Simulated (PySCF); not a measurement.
Species: CF3CH(OH)CH3, C3H5F3O.
InChI=1S/C3H5F3O/c1-2(7)3(4,5)6/h2,7H,1H3/t2-/m0/s1

Torsions of this conformer, `[CH3:1][C@H:2]([OH:3])[C:4]([F:5])([F:6])[F:7]`: C1–C2–C4–F5 -65°, H–O3–C2–C1 179°.

The closed-shell ground state was solved at several levels (PySCF, density fitting, gas phase, non-relativistic). One conformer (not necessarily the lowest) at the PBE0-D3(BJ)/def2-TZVP geometry, without solvent, vibrations or thermal averaging.

| level | basis functions | HOMO (eV) | LUMO (eV) | gap (eV) | dipole (D) |
| --- | --- | --- | --- | --- | --- |
| KT3/pcSseg-2 | 322 | -7.20 | -0.50 | 6.70 | 1.57 |
| wB97X-D/pcSseg-2 | 322 | -10.68 | 2.24 | 12.92 | 1.67 |
| B97-2/pcSseg-2 | 322 | -8.44 | 0.51 | 8.95 | 1.65 |

(1) What might PBE0/pcSseg-2 (322 basis functions) give for the same quantities?

(2) Over all these levels, which gives the widest orbital gap and which the narrowest?

(3) In the pcSseg-2 basis, how does the gap go with the fixed share of exact exchange?

(4) How far do the dipole and the HOMO energy spread over the levels?

Answers

(1) HOMO -8.74 eV, LUMO 0.47 eV, gap 9.21 eV, dipole 1.66 D.

(2) wB97X-D/pcSseg-2 (range-separated hybrid) has the widest, 12.92 eV, and KT3/pcSseg-2 (GGA) the narrowest, 6.70 eV. From the narrowest to the widest the HOMO moves by -3.48 eV and the LUMO by +2.74 eV.

(3) KT3 (0 %) 6.70 eV; B97-2 (21 %) 8.95 eV; PBE0 (25 %) 9.21 eV. Each rise in the share widens the gap here.

(4) The dipole runs from 1.57 to 1.67 D (mean 1.64 D) and the HOMO from -10.68 to -7.20 eV.

Wall-clock times with 12 atoms in the input: B97-2/pcSseg-2 NMR shielding, 37 s; PBE0/pcSseg-2 NMR shielding, 44 s; wB97X-D/pcSseg-2 NMR shielding, 50 s; KT3/pcSseg-2 NMR shielding, 50 s. They ran on one thread of Arm Neoverse V2. This isn't a like-for-like benchmark. The hosts were shared with other jobs.
